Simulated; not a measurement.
Dy3+, configuration [Xe] 4f(5/2: 6, 7/2: 2) 5d(3/2: 1, 5/2: 0) (not the ground configuration). Calculated with a radial shooting solver on a logarithmic mesh with Libxc functionals: Dirac Kohn-Sham, relativistic LDA (MacDonald-Vosko exchange, VWN5 correlation), spin-unpolarised, spherical densities, finite nucleus; Fermi nuclear charge, rms radius 5.2218 fm.

Unscreened Slater integrals over Kohn-Sham orbitals (hartree). Large and small components are both included. Empty in this configuration: 5d5/2.

| integral | value |
|---|---|
| F0(5d3/2,5d3/2) | 0.44941 |
| F2(5d3/2,5d3/2) | 0.23670 |
| F0(5d3/2,4f7/2) | 0.57041 |
| F2(5d3/2,4f7/2) | 0.14687 |
| G3(5d3/2,4f7/2) | 0.055315 |
| G5(5d3/2,4f7/2) | 0.042400 |
| F0(5d3/2,4f5/2) | 0.57121 |
| F2(5d3/2,4f5/2) | 0.14525 |
| G1(5d3/2,4f5/2) | 0.064947 |
| G3(5d3/2,4f5/2) | 0.053994 |
| F0(5d3/2,5p3/2) | 0.50942 |
| F2(5d3/2,5p3/2) | 0.25355 |
| G1(5d3/2,5p3/2) | 0.30531 |
| G3(5d3/2,5p3/2) | 0.18884 |
| F0(5d3/2,5d5/2) | 0.44528 |
| F2(5d3/2,5d5/2) | 0.23457 |
| G2(5d3/2,5d5/2) | 0.23444 |
| G4(5d3/2,5d5/2) | 0.15576 |
| F0(4f7/2,4f7/2) | 1.2000 |
| F2(4f7/2,4f7/2) | 0.57077 |
| F4(4f7/2,4f7/2) | 0.35814 |
| F6(4f7/2,4f7/2) | 0.25766 |
| F0(4f7/2,4f5/2) | 1.2072 |
| F2(4f7/2,4f5/2) | 0.57437 |
| F4(4f7/2,4f5/2) | 0.36044 |
| G2(4f7/2,4f5/2) | 0.57292 |
| G4(4f7/2,4f5/2) | 0.35957 |
| G6(4f7/2,4f5/2) | 0.25871 |
| F0(4f7/2,5p3/2) | 0.73665 |
| F2(4f7/2,5p3/2) | 0.24755 |
| G2(4f7/2,5p3/2) | 0.12066 |
| G4(4f7/2,5p3/2) | 0.094996 |
| F0(4f7/2,5d5/2) | 0.56098 |
| F2(4f7/2,5d5/2) | 0.14166 |
| F4(4f7/2,5d5/2) | 0.069146 |
| G1(4f7/2,5d5/2) | 0.062977 |
| G3(4f7/2,5d5/2) | 0.052455 |
| G5(4f7/2,5d5/2) | 0.040309 |
| F0(4f5/2,4f5/2) | 1.2145 |
| F2(4f5/2,4f5/2) | 0.57809 |
| F4(4f5/2,4f5/2) | 0.36283 |
| F0(4f5/2,5p3/2) | 0.73827 |
| F2(4f5/2,5p3/2) | 0.24567 |
| G2(4f5/2,5p3/2) | 0.11794 |
| G4(4f5/2,5p3/2) | 0.093177 |
| F0(4f5/2,5d5/2) | 0.56174 |
| F2(4f5/2,5d5/2) | 0.14008 |
| F4(4f5/2,5d5/2) | 0.068011 |
| G1(4f5/2,5d5/2) | 0.060929 |
| G3(4f5/2,5d5/2) | 0.051117 |
| G5(4f5/2,5d5/2) | 0.039361 |
| F0(5p3/2,5p3/2) | 0.60952 |
| F2(5p3/2,5p3/2) | 0.32898 |
| F0(5p3/2,5d5/2) | 0.50297 |
| F2(5p3/2,5d5/2) | 0.24802 |
| G1(5p3/2,5d5/2) | 0.29496 |
| G3(5p3/2,5d5/2) | 0.18253 |
| F0(5d5/2,5d5/2) | 0.44129 |
| F2(5d5/2,5d5/2) | 0.23264 |
| F4(5d5/2,5d5/2) | 0.15458 |

The calculation behind this needed 0.27 s on one thread (processor not recorded).
